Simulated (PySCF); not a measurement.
## `CC[C@@H](C)CC(=O)O`, C6H12O2

Geometry:
```
atom   x (Å)   y (Å)   z (Å)
  C1  -2.382   0.561   0.146
  C2  -0.976   0.619  -0.429
  C3  -0.028  -0.465   0.093
  C4  -0.478  -1.869  -0.292
  C5   1.396  -0.216  -0.392
  C6   2.070   0.969   0.246
  O7   1.645   1.616   1.167
  O8   3.254   1.231  -0.327
  H9  -2.909  -0.365  -0.129
 H10  -2.993   1.402  -0.216
 H11  -2.361   0.619   1.247
 H12  -0.538   1.602  -0.194
 H13  -1.019   0.550  -1.532
 H14  -0.011  -0.386   1.194
 H15  -1.476  -2.100   0.106
 H16   0.215  -2.633   0.096
 H17  -0.521  -1.984  -1.388
 H18   1.434  -0.084  -1.487
 H19   2.044  -1.087  -0.187
 H20   3.627   1.986   0.154
```

Method: TDDFT CAM-B3LYP/aug-cc-pVDZ excited states, vertical, gas phase (PySCF). Geometry: PBE0-D3(BJ)/def2-SVP.

How strongly do the lowest singlets absorb one photon, and two photons of half the energy?

δ for parallel linear polarisation; σ at the peak of a Lorentzian of half width 0.1 eV, single beam; Ω is circular over linear.
```csv
state,E (eV),f,photon λ (nm),δ (au),σ (GM),Ω,main
S1,5.93,0.000,418,0.25,0.00,1.42,"HOMO→LUMO+5 0.34, HOMO→LUMO+8 0.34"
S2,7.15,0.062,347,142,2.66,0.53,"HOMO→LUMO 0.68, HOMO→LUMO+1 0.15"
S3,7.96,0.004,312,163,3.79,0.32,"HOMO→LUMO+1 0.33, HOMO→LUMO+4 0.18"
S4,8.05,0.003,308,11.2,0.27,1.49,"HOMO−4→LUMO 0.34, HOMO−2→LUMO 0.27"
S5,8.17,0.000,304,31.6,0.77,1.39,"HOMO→LUMO+2 0.36, HOMO→LUMO+3 0.29"
S6,8.26,0.003,300,40.5,1.01,1.46,"HOMO→LUMO+3 0.42, HOMO→LUMO+2 0.18"
```

Among these, the strongest one-photon state is S2, the strongest two-photon state S3, with a dipole change of 4.3 D (relaxed, norm of the difference vector).

Run time: the PySCF run behind this (20 atoms in its input) needed 1.9 min on one thread of Arm Neoverse V1. The host was shared with other jobs, which can slow a run.
